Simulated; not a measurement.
Q: Po, configuration [Hg] 6p4. All-electron calculation, Dirac Kohn-Sham, PBE, spin-unpolarised, spherical densities, point nucleus; open shells fill j = l - 1/2 first. Program: a radial shooting solver on a logarithmic mesh with Libxc functionals. Some entries of the table are withheld. Estimate them.

orbital  occ.  eigenvalue (hartree)  <r^2> (bohr^2)
1s1/2       2             -3421.867       0.0003352
2s1/2       2             -616.9719             (1)
2p1/2       2             -592.9386        0.003516
2p3/2       4             -502.6443        0.004695
3s1/2       2             -149.6951         0.03246
3p1/2       2             -138.8480         0.02944
3p3/2       4             -118.5605         0.03573
3d3/2       4                   (2)         0.02715
3d5/2       6                   (3)         0.02885
4s1/2       2             -34.79286          0.1545
4p1/2       2                   (4)          0.1562
4p3/2       4                   (5)          0.1866
4d3/2       4                   (6)          0.1921
4d5/2       6                   (7)          0.2024
4f5/2       6              -6.43772          0.2162
5s1/2       2              -6.27251          0.7348
4f7/2       8              -6.21808          0.2223
5p1/2       2              -4.60773          0.8320
5p3/2       4              -3.61077           1.011
5d3/2       4              -1.27068           1.535
5d5/2       6              -1.14447           1.647
6s1/2       2              -0.60442           4.827
6p1/2       2              -0.26163           7.561
6p3/2       2              -0.17452           10.33

A: 
(1) 2s1/2 <r^2> (bohr^2): 0.005014
(2) 3d3/2 eigenvalue (hartree): -100.8956
(3) 3d5/2 eigenvalue (hartree): -96.61320
(4) 4p1/2 eigenvalue (hartree): -30.05840
(5) 4p3/2 eigenvalue (hartree): -25.02548
(6) 4d3/2 eigenvalue (hartree): -17.35341
(7) 4d5/2 eigenvalue (hartree): -16.41466

The calculation behind this needed 0.26 s of wall time on one thread (processor not recorded).
